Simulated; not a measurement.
Basis-set extrapolation for C8H16 (`C[C@@H]1CCC[C@H](C)C1`) (PBE0-D4/def2-TZVP geometry, frozen core). Multiplicity 1, RHF reference.

|  | def2-TZVPP | def2-QZVPP |
| --- | --- | --- |
| HF | -312.379875 | -312.394186 |
| MP2 correlation | -1.397910 | -1.483267 |
| CCSD(T) correlation | -1.537839 | not run |

Energies in hartree. Use E(X) = E(∞) + A·exp(−7.88·√X) for Hartree–Fock and E(X) = E(∞) + B·X^(−2.97) for correlation, with X = 3 and 4, and add CCSD(T) minus MP2 of the smaller set to the MP2 limit.

Question: What is the CCSD(T) energy at the basis-set limit?

Answer: HF limit: -312.394186 + (-0.014311) × 0.13774 = -312.39616. MP2 limit: -1.483267 + (-0.085357) × 0.74074 = -1.54649. Higher-order term: -1.537839 − (-1.397910) = -0.13993. Total: -314.08258 hartree, 4.49 eV below CCSD(T)/def2-TZVPP.

Wall time of a run on this molecule: CCSD(T)/def2-TZVPP single point, 29 s. It ran on one NVIDIA H100 GPU, with 4 threads of AMD EPYC 7R13. Shared host and GPU; development build.
